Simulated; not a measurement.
Sb4+, configuration [Kr] 4d10 4f1 (not the ground configuration).

All-electron calculation, Dirac Kohn-Sham, PBE, spin-unpolarised, spherical densities, finite nucleus; open shells are shared between the two j in proportion to 2j + 1; Fermi nuclear charge, rms radius 4.6802 fm. Program: a radial shooting solver on a logarithmic mesh with Libxc functionals.

Energy parts (Ry):
total: -12957.53907
kinetic: 13672.52007
electron-nucleus: -31308.03727
Hartree: 5016.64621
exchange-correlation: -338.66808

Orbitals (lengths in bohr, moments of r in powers of bohr):
[
 {"orbital": "1s1/2", "occ.": "2", "eigenvalue (Ry)": "-2229.203", "<1/r>": "54.32", "small-component weight": "3.52e-02"},
 {"orbital": "2s1/2", "occ.": "2", "eigenvalue (Ry)": "-341.9779", "<1/r>": "12.63", "small-component weight": "7.47e-03"},
 {"orbital": "2p1/2", "occ.": "2", "eigenvalue (Ry)": "-320.1644", "<1/r>": "12.61", "small-component weight": "7.49e-03"},
 {"orbital": "2p3/2", "occ.": "4", "eigenvalue (Ry)": "-301.6542", "<1/r>": "11.70", "small-component weight": "7.14e-03"},
 {"orbital": "3s1/2", "occ.": "2", "eigenvalue (Ry)": "-69.73591", "<1/r>": "4.477", "small-component weight": "2.18e-03"},
 {"orbital": "3p1/2", "occ.": "2", "eigenvalue (Ry)": "-60.81716", "<1/r>": "4.386", "small-component weight": "2.12e-03"},
 {"orbital": "3p3/2", "occ.": "4", "eigenvalue (Ry)": "-57.40037", "<1/r>": "4.165", "small-component weight": "2.02e-03"},
 {"orbital": "3d3/2", "occ.": "4", "eigenvalue (Ry)": "-41.65120", "<1/r>": "4.013", "small-component weight": "1.91e-03"},
 {"orbital": "3d5/2", "occ.": "6", "eigenvalue (Ry)": "-40.94099", "<1/r>": "3.956", "small-component weight": "1.88e-03"},
 {"orbital": "4s1/2", "occ.": "2", "eigenvalue (Ry)": "-14.22989", "<1/r>": "1.772", "small-component weight": "5.99e-04"},
 {"orbital": "4p1/2", "occ.": "2", "eigenvalue (Ry)": "-11.21004", "<1/r>": "1.658", "small-component weight": "5.39e-04"},
 {"orbital": "4p3/2", "occ.": "4", "eigenvalue (Ry)": "-10.57639", "<1/r>": "1.587", "small-component weight": "5.10e-04"},
 {"orbital": "4d3/2", "occ.": "4", "eigenvalue (Ry)": "-5.77972", "<1/r>": "1.324", "small-component weight": "3.72e-04"},
 {"orbital": "4d5/2", "occ.": "6", "eigenvalue (Ry)": "-5.68572", "<1/r>": "1.306", "small-component weight": "3.65e-04"},
 {"orbital": "4f5/2", "occ.": "0.428571", "eigenvalue (Ry)": "-1.50780", "<1/r>": "0.5044", "small-component weight": "6.25e-05"},
 {"orbital": "4f7/2", "occ.": "0.571429", "eigenvalue (Ry)": "-1.50628", "<1/r>": "0.5025", "small-component weight": "6.20e-05"}
]

The highest occupied level is 4f7/2 at -20.494 eV. The electron density at the nucleus is 2.088e+05 e/bohr^3.

Run on one thread of a shared host, so times are rough (Arm Neoverse V2): 0.11 s of CPU time, 0.11 s wall, 14 iterations on 2189 mesh points.
